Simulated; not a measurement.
Gas-phase electronic energies from the program, PBE0-D4/def2-TZVP geometries. CCSD(T)/CBS adds triple-zeta CCSD(T) − MP2 to the extrapolated MP2 energy (def2 sets, frozen cores). def2 core potentials past Kr. For I outer-core shells are correlated without core-valence functions, which leaves a few kJ/mol of doubt a bond. One conformer a species, not always the lowest. Close contacts that the SMILES don't draw, and that count in the energies: I···B 2.50 Å in `BCI`.

Reaction (formal exchange of groups at a B–Si bond): `B[SiH2]C(F)Cl` + `CCI` → `BCI` + `C[SiH2]C(F)Cl`

`B[SiH2]C(F)Cl`:

Z-matrix (Å, degrees):
```
Si
C 1 1.912
B 1 2.009 2 112.2
H 1 1.486 2 107.1 3 -125.0
H 1 1.492 2 106.7 3 118.0
Cl 2 1.780 1 110.5 3 178.2
F 2 1.373 1 110.1 3 57.8
H 2 1.092 1 113.7 3 -63.0
H 3 1.195 1 120.0 2 -166.3
H 3 1.195 1 122.3 2 16.0
```

`CCI`:

Z-matrix (Å, degrees):
```
C
C 1 1.507
H 1 1.091 2 111.5
H 1 1.095 2 109.4 3 119.5
H 1 1.091 2 111.5 3 -121.0
I 2 2.149 1 112.1 3 60.5
H 2 1.088 1 112.7 3 178.4
H 2 1.088 1 112.7 3 -57.4
```

`BCI`:

Z-matrix (Å, degrees):
```
B
I 1 2.503
C 1 1.549 2 59.8
H 1 1.194 2 105.7 3 115.1
H 1 1.194 2 105.7 3 -115.2
H 3 1.086 1 120.9 2 103.6
H 3 1.086 1 120.9 2 -103.6
```

`C[SiH2]C(F)Cl`:

Z-matrix (Å, degrees):
```
C
Si 1 1.860
H 1 1.092 2 110.3
H 1 1.091 2 110.7 3 -120.0
H 1 1.092 2 110.6 3 119.8
C 2 1.911 1 109.6 3 58.6
H 2 1.488 1 111.8 3 -59.3
H 2 1.485 1 112.9 3 177.1
Cl 6 1.785 2 109.4 1 60.1
F 6 1.372 2 110.5 1 -59.8
H 6 1.092 2 114.4 1 178.4
```

```csv
level,ΔE (eV)
SCS-MP2/def2-TZVPP,-1.01
MP2/def2-QZVPP,-1.12
```

What does CCSD(T)/CBS give? (An estimate is asked.)

Computed: -1.02 eV. The listed levels differ from it by 0.01, -0.10 eV.

Largest T1 diagnostic among the species: 0.012.

The D4 term adds −0.04 eV with B3LYP and −0.02 eV with PBE0; it sums over pairs of atoms, weighted by their polarisabilities, and B3LYP, whose exchange is more repulsive, gets the larger term. In def2-TZVPP, CCSD(T) changes the Hartree–Fock value by −0.25 eV (the triples alone add −0.05 eV) and MP2 changes it by −0.36 eV.

B3LYP here is the variant with VWN-RPA as its local correlation; programs differ in this.

CCSD(T)/CBS has its own doubt, a few kJ/mol and more with outer-core shells, so smaller differences from it don't rank the levels.

Wall times of runs on species here (7 to 11 atoms): PBE0-D4/def2-TZVPP single point (4 runs), 1.5 to 3.1 s each; MP2/def2-QZVPP single point (4 runs), 8 to 20 s each; PBE0-D4/def2-TZVP relaxation (4 runs), 8.5 to 55 s each; PBE0-D4/def2-TZVP vibrational analysis (2 runs), 51 to 66 s each; CCSD(T)/def2-TZVPP single point (4 runs), 41 s to 2.3 min each. They ran on 2 to 4 threads of Arm Neoverse V1 or Arm Neoverse V2. The hosts were shared, so the times are rough. The program was a development build.
